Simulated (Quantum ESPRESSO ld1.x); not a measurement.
All-electron atom: Np XXXIV in [Kr] 4d10 4f14. All-electron calculation, Dirac Kohn-Sham, LDA (Slater exchange, Perdew-Zunger correlation), spin-unpolarised, spherical densities, point nucleus. Program: ld1.x of Quantum ESPRESSO 7.5.

Normalised radial functions P(r) = r R(r) (large component), r in bohr:

r	3d5/2	4d5/2	4f7/2
0.0008791	0.0000	0.0000	0.0000
0.001118	0.0001	0.0000	0.0000
0.001421	0.0002	0.0001	0.0000
0.001821	0.0003	0.0002	0.0000
0.002314	0.0007	0.0004	0.0000
0.002942	0.0013	0.0008	0.0000
0.00377	0.0027	0.0015	0.0000
0.004793	0.0053	0.0030	0.0000
0.006093	0.0102	0.0059	0.0001
0.007808	0.0200	0.0115	0.0001
0.009926	0.0379	0.0217	0.0004
0.01272	0.0720	0.0412	0.0009
0.01617	0.1312	0.0748	0.0021
0.02056	0.2328	0.1324	0.0050
0.02634	0.4068	0.2299	0.0117
0.03349	0.6693	0.3745	0.0261
0.04257	1.0456	0.5754	0.0559
0.05455	1.5496	0.8276	0.1171
0.06935	2.0911	1.0589	0.2268
0.08816	2.5572	1.1676	0.4115
0.113	2.7722	0.9960	0.7012
0.1436	2.5773	0.4463	1.0682
0.1826	1.9976	-0.4249	1.4579
0.234	1.2149	-1.3576	1.7565
0.2974	0.5693	-1.8788	1.8089
0.3781	0.1915	-1.7955	1.5711
0.4845	0.0405	-1.2262	1.0990
0.6159	0.0054	-0.5982	0.6009
0.783	0.0004	-0.1934	0.2360
1.003	0.0000	-0.0352	0.0571

3d5/2: eigenvalue -4587.4 eV, 0 radial nodes, <r> = 0.138 bohr, 90 % of the charge inside 0.213 bohr. 4d5/2: eigenvalue -1678.5 eV, 1 radial node at r = 0.164 bohr, <r> = 0.347 bohr, 90 % of the charge inside 0.511 bohr. 4f7/2: eigenvalue -1329.4 eV, 0 radial nodes, <r> = 0.334 bohr, 90 % of the charge inside 0.509 bohr.

Run time: the run behind this needed 0.98 s on one thread (processor not recorded).
